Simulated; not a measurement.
Results of a calculation; reference values are marked as such.
Species: Nd3+. Configuration: [Xe] 4f3. Code: a radial shooting solver on a logarithmic mesh with Libxc functionals. Model: scalar-relativistic Kohn-Sham, PW91, spin-polarised, spherical densities, finite nucleus; open shells are filled with parallel spins first (spin-orbit coupling, left out, can overturn this in heavy ions); Fermi nuclear charge, rms radius 4.9123 fm.

Unscreened Slater integrals over Kohn-Sham orbitals (hartree). They are taken over the spin-up orbitals.

F0(4f,4f): 0.96236
F2(4f,4f): 0.45208
F4(4f,4f): 0.28250
F6(4f,4f): 0.20290
F0(4f,5p): 0.64855
F2(4f,5p): 0.23819
G2(4f,5p): 0.13216
G4(4f,5p): 0.10127
F0(4f,5s): 0.71807
G3(4f,5s): 0.14887
F0(4f,4d): 1.0935
F2(4f,4d): 0.51835
F4(4f,4d): 0.32947
G1(4f,4d): 0.61184
G3(4f,4d): 0.38186
G5(4f,4d): 0.26936
F0(5p,5p): 0.54951
F2(5p,5p): 0.29767
F0(5p,5s): 0.58407
G1(5p,5s): 0.39304
F0(5p,4d): 0.68471
F2(5p,4d): 0.19728
G1(5p,4d): 0.055905
G3(5p,4d): 0.054533
F0(5s,5s): 0.62836
F0(5s,4d): 0.76710
G2(5s,4d): 0.084149
F0(4d,4d): 1.2808
F2(4d,4d): 0.65196
F4(4d,4d): 0.43615

Derived for the open shells (J is the average intra-shell exchange parameter used in DFT+U). 4f: F4/F2 = 0.625, F6/F2 = 0.449, J = (286 F2 + 195 F4 + 250 F6)/6435 = 0.03654 hartree.

The calculation behind this took 0.24 s of wall time on one thread (processor not recorded).
